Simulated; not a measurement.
The numbers below are computed, except where a source is named.
Q: The astatine ion At+, 84 electrons, occupied as [Hg] 6p4 (the NIST ground configuration). Code: a radial shooting solver on a logarithmic mesh with Libxc functionals. Model: non-relativistic Kohn-Sham, BLYP, spin-unpolarised, spherical densities, point nucleus; relativity is left out, which matters for an element this heavy. Some entries of the table are withheld. Estimate them.

| orbital | occ. | eigenvalue (hartree) | <1/r> (bohr^-1) | <r^2> (bohr^2) |
|---|---|---|---|---|
| 1s | 2 | -3130.001 | 84.45 | 0.0004233 |
| 2s | 2 | -532.4501 | 19.95 | 0.006544 |
| 2p | 6 | -513.5478 | 19.99 | 0.004816 |
| 3s | 2 | -129.4179 | 7.789 | 0.03999 |
| 3p | 6 | -120.3418 | 7.749 | (1) |
| 3d | 10 | -103.3878 | 7.690 | 0.02797 |
| 4s | 2 | -30.16302 | 3.461 | 0.1860 |
| 4p | 6 | -26.11488 | 3.379 | 0.1887 |
| 4d | 10 | -18.61351 | 3.212 | (2) |
| 4f | 14 | -8.36541 | 2.928 | 0.1983 |
| 5s | 2 | -5.76893 | 1.522 | 0.8661 |
| 5p | 6 | -4.33988 | 1.423 | 0.9801 |
| 5d | 10 | -1.95314 | (3) | 1.398 |
| 6s | 2 | -0.84428 | 0.5909 | 5.208 |
| 6p | 4 | -0.52426 | 0.4971 | 7.322 |

A: 
(1) 3p <r^2> (bohr^2): 0.03664
(2) 4d <r^2> (bohr^2): 0.1928
(3) 5d <1/r> (bohr^-1): 1.184

Run time: the run behind this took 0.18 s of wall time on one thread (processor not recorded).
